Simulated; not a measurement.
Ac IV, 86 electrons, occupied as [Rn]. All-electron calculation, non-relativistic Kohn-Sham, r2SCAN, spin-polarised, spherical densities, point nucleus; meta-GGA in the generalised Kohn-Sham scheme; relativity is left out, which matters for an element this heavy. Program: a radial shooting solver on a logarithmic mesh with Libxc functionals.

Local quantities along the radius. ELF = 1/(1 + alpha^2) is the electron localisation function; alpha = (tau - tau_W)/tau_unif compares the Pauli kinetic energy density with that of the uniform gas (summed over spins).

```
   r/bohr * ELF (the largest magnitude, 0.999, reaches the edge; | marks zero)
0.0005645 |                                                      *
 0.000759 |                                                      *
  0.00102 |                                                      *
 0.001372 |                                                      *
 0.001845 |                                                      *
  0.00248 |                                                      *
 0.003334 |                                                      *
 0.004447 |                                                      *
 0.005979 |                                                      *
 0.008039 |                                                     *
  0.01081 |                                                   *
  0.01453 |                                         *
  0.01954 |                        *
  0.02627 |                  *
  0.03531 |                            *
  0.04748 |                                      *
  0.06383 |                                *
  0.08582 |                    *
   0.1154 |                              *
   0.1539 |                                    *
   0.2069 |                  *
   0.2782 |                            *
    0.374 |                                       *
   0.5028 |                   *
    0.676 |                        *
   0.9089 |                                      *
    1.222 |                 *
    1.643 |                           *
    2.209 |                                             *
     2.97 |                                  *
    3.993 |   *
    5.368 *
```

On this mesh the ELF has minima near r = 0.026, 0.086, 0.24, 0.59, 1.4 bohr, which separate the shells, and maxima near 0.047 (0.71), 0.15 (0.67), 0.37 (0.72), 0.91 (0.70), 2.2 (0.83).

The run behind this took 0.22 s (wall time) on one thread (processor not recorded).
